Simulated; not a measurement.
Reactions of C$_{2}$H$_{8}$AlClSi (`[SiH3][AlH][CH2]CCl`).

Calculated with an electronic-structure code (gas phase, PBE0-D4/def2-TZVP geometries, no zero-point term in ΔE). CCSD(T)/CBS is the MP2 limit (def2-TZVPP, def2-QZVPP) plus CCSD(T) − MP2 in def2-TZVPP, frozen cores. This one scheme is used for every species. Functionals use def2-TZVPP. One conformer a species, not always the lowest.

```json
{"reaction": "`[SiH3][AlH][CH2]CCl` + HCl → `ClCCCl` + `[AlH2][SiH3]`", "PBE-D4 (kJ/mol)": "58"}
{"reaction": "`[SiH3][AlH][CH2]CCl` + CH₃OH → `CO[CH2][AlH][SiH3]` + `CCl`", "PBE-D4 (kJ/mol)": "55"}
{"reaction": "`[SiH3][AlH][CH2]CCl` + H₂O → `[OH][AlH][SiH3]` + `CCCl`", "PBE-D4 (kJ/mol)": "-140"}
{"reaction": "`[SiH3][AlH][CH2]CCl` + HCl → `[SiH3][AlH][Cl]` + `CCCl`", "PBE-D4 (kJ/mol)": "-170"}
{"reaction": "`[SiH3][AlH][CH2]CCl` + H₂ → `[CH3][AlH][SiH3]` + `CCl`", "PBE-D4 (kJ/mol)": "-56"}
{"reaction": "`[SiH3][AlH][CH2]CCl` + H₂ → `C[CH2][AlH][SiH3]` + HCl", "PBE-D4 (kJ/mol)": "-63"}
{"reaction": "`[SiH3][AlH][CH2]CCl` + `C=N` → `C=[N][AlH][SiH3]` + `CCCl`", "PBE-D4 (kJ/mol)": "-93"}
{"reaction": "`[SiH3][AlH][CH2]CCl` + CH₄ → `[CH3][AlH][CH2]CCl` + SiH₄", "PBE-D4 (kJ/mol)": "22"}
{"reaction": "`[SiH3][AlH][CH2]CCl` + `C=N[SiH2]F` → `C=N[SiH](F)CCl` + `[CH3][AlH][SiH3]`", "PBE-D4 (kJ/mol)": "-38"}
{"reaction": "`[SiH3][AlH][CH2]CCl` + `C[SiH3]` → `[SiH3][CH2][AlH][SiH3]` + `CCCl`", "PBE-D4 (kJ/mol)": "-13"}
```

(1) Give the CCSD(T)/CBS values in the same order. (Estimate.)

Largest T1 diagnostic: 0.015, for `C=[N][AlH][SiH3]`.

## Answers

(1) The calculation gave: 58, 64, -148, -179, -59, -69, -91, 10, -38, -17 kJ/mol.

Wall times of runs on species here (2 to 14 atoms): PBE-D4/def2-TZVPP single point (23 runs), 0.1 to 4.8 s each on 2 to 4 threads; CCSD(T)/def2-TZVPP single point (23 runs), 0.1 s to 18 min each on 2 to 4 threads, plus one NVIDIA H100 GPU for one of the runs. They ran on various AMD EPYC, Arm Neoverse and Intel Xeon processors (where recorded). Some hosts and some GPUs were shared with other jobs. The program was a development build.
